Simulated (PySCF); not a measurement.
Someone meant to run WB97X/6-31G, TDA in PySCF on Cl₂F₂Si, singlet, at a GFN2-xTB geometry.

Input for PySCF:
```python
from pyscf import gto, scf, dft, tdscf

mol = gto.Mole()
mol.atom = '''
    F    -0.113740   -1.277460    1.216380
    Si   -0.034609   -0.249884   -0.001454
    F    -0.235804   -1.246317   -1.231061
    Cl   -1.557966    1.001020    0.090440
    Cl    1.771521    0.540885   -0.081471
'''
mol.basis = '6-31g'
mol.charge = 0
mol.spin = 0
mol.verbose = 3
mol.build()

mf = dft.RKS(mol)
mf.xc = 'wb97x'
mf.max_cycle = 2
mf.kernel()
td = mf.TDA()
td.nstates = 5
td.kernel()
td.analyze()
```

Output, abridged:

```
SCF not converged.
SCF energy = -1409.39440766329

WARN: Ground state SCF is not converged

Excitation energies (eV)
[6.48104246 6.62731052 6.74488422 7.64205563 7.65916721]

** Singlet excitation energies and oscillator strengths **
Excited State   1:      6.48104 eV    191.30 nm  f=0.0000
Excited State   2:      6.62731 eV    187.08 nm  f=0.0000
Excited State   3:      6.74488 eV    183.82 nm  f=0.0050
Excited State   4:      7.64206 eV    162.24 nm  f=0.0289
Excited State   5:      7.65917 eV    161.88 nm  f=0.0001
```

Question: Diagnose this run.

Answer: The response ran on an unconverged SCF. The run doesn't converge: `WARN: Ground state SCF is not converged`. Mend: converge the SCF first.
```diff
 mf.xc = 'wb97x'
-mf.max_cycle = 2
 mf.kernel()
```
The mended run converges to -1409.49759 Eh.
